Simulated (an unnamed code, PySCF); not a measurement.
CH5InO (SMILES [CH3][InH][OH]), singlet, geometry from GFN2-xTB (such geometries of metal compounds can be far from the true shape) (all electrons, no relativity). Base run: CASSCF(4,3)/STO-3G (PySCF).

PySCF was given this input:
```python
from pyscf import gto, scf, mcscf
import numpy

mol = gto.Mole()
mol.atom = '''
    In   -0.210068   -0.164095   -0.133819
    H    -1.375065   -1.279275   -0.774975
    C     0.406800    1.911988   -0.534761
    H     0.857599    1.995756   -1.519972
    H     1.143409    2.106356    0.241041
    H    -0.432129    2.597317   -0.451358
    O     0.862691   -0.884386    1.327399
    H     0.757187   -1.776317    1.651779
'''
mol.basis = 'sto-3g'
mol.charge = 0
mol.spin = 0
mol.verbose = 4
mol.build()

mf = scf.RHF(mol)
mf.kernel()
mc = mcscf.CASSCF(mf, 3, 4)
mc.fix_spin_(ss=0.0)
mc.kernel()
occ = numpy.linalg.eigvalsh(mc.fcisolver.make_rdm1(mc.ci, mc.ncas, mc.nelecas))[::-1]
ss = mc.fcisolver.spin_square(mc.ci, mc.ncas, mc.nelecas)[0]
print('natural occupations', occ.round(4), ' <S^2>', round(ss, 4))
```

Programs used: unnamed code, PySCF; a row that names a program was run with it.

Each row names what was changed in the base input (with any setting that the change needs).

```csv
change,ΔE vs base (mEh),natural occupations,<S^2> of the state,outcome
base,0.000,2.00 1.98 0.02,0.00,converged
correction = SC-NEVPT2,-109.7,2.00 1.98 0.02,0.00,converged
"code = unnamed; correction = SC-NEVPT2, all electrons",-109.7,-,-,converged
"active space = 10 electrons, 9 orbitals",?,?,0.00,converged
orbitals = fixed (CASCI); correction = SC-NEVPT2,-104.8,2.00 2.00 0.00,0.00,converged
"active space = 6 electrons, 6 orbitals",?,?,0.00,converged
fix_spin_ = off,0.000,2.00 1.98 0.02,0.00,converged
"active space = 8 electrons, 6 orbitals",?,?,0.00,converged
solver = newton,8.954,2.00 1.98 0.02,0.00,converged
"active space = 6 electrons, 5 orbitals",-,-,-,not converged
start = MP2 natural orbitals,8.954,2.00 1.98 0.02,0.00,converged
```

Task: Fill in the missing entries.

Result: 
- active space = 10 electrons, 9 orbitals, ΔE vs base (mEh): -41.079
- active space = 10 electrons, 9 orbitals, natural occupations: 2.00 1.98 1.97 1.97 1.96 0.05 0.03 0.03 0.02
- active space = 6 electrons, 6 orbitals, ΔE vs base (mEh): -20.310
- active space = 6 electrons, 6 orbitals, natural occupations: 1.97 1.97 1.97 0.04 0.03 0.02
- active space = 8 electrons, 6 orbitals, ΔE vs base (mEh): -8.336
- active space = 8 electrons, 6 orbitals, natural occupations: 2.00 2.00 1.98 1.97 0.03 0.02

Active orbitals are taken around the Fermi level unless the row says otherwise; CASSCF can end in different local minima, and two programs can end on different orbitals. State-averaged rows give the lowest state.
